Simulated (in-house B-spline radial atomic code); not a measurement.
Response of Cn as one setting changes: the share of exact exchange in a PBE hybrid. A dash marks a strongly mixed or unbound state. Computed with an all-electron radial atomic-structure program (B-spline basis): linear response of the closed shell [Rn] 5f14 6d10 7s2 with the functional's adiabatic kernel; scalar-relativistic (spin-free one-electron X2C), finite nucleus, no spin-orbit coupling, no double excitations, S, P, D and F terms only; shells from n = 5 respond. Only terms of natural parity with L up to 3 were computed.

Spin-orbit coupling is strong here, so these LS terms don't match observed levels.

| share of exact exchange in a PBE hybrid | lowest 1P (eV) | lowest 3P, Tamm-Dancoff (eV) | minus highest occupied level (eV) | α (bohr³) |
| --- | --- | --- | --- | --- |
| 0 | 6d → 7p 7.411 | 6d → 7p 6.729 | 8.061 | 28.92 |
| 0.1 | 6d → 7p 7.573 | 6d → 7p 6.817 | 8.665 | 28.82 |
| 0.2 | 6d → 7p 7.723 | 6d → 7p 6.890 | 9.275 | 28.74 |
| 0.3 | 6d → 7p 7.862 | 6d → 7p 6.948 | 9.892 | 28.69 |
| 0.4 | ? | ? | ? | ? |
| 0.5 | 6d → 7p 8.107 | - | 11.094 | 28.65 |
| 0.6 | ? | ? | ? | ? |
| 0.7 | - | - | 11.846 | 28.68 |
| 0.8 | - | - | 12.222 | 28.73 |
| 0.9 | - | - | 12.598 | 28.8 |
| 1 | - | - | 12.973 | 28.88 |

What belongs in the row for 0.4?

lowest 1P (eV): 6d → 7p 7.990; lowest 3P, Tamm-Dancoff (eV): -; minus highest occupied level (eV): 10.514; α (bohr³): 28.66.

What belongs in the row for 0.6?

lowest 1P (eV): -; lowest 3P, Tamm-Dancoff (eV): -; minus highest occupied level (eV): 11.470; α (bohr³): 28.66.

Run times: 6 timed runs behind this took 7.6 to 11 s of wall time each (median 9.9 s), on one thread of Arm Neoverse N1. The hosts were shared, so the times are rough.
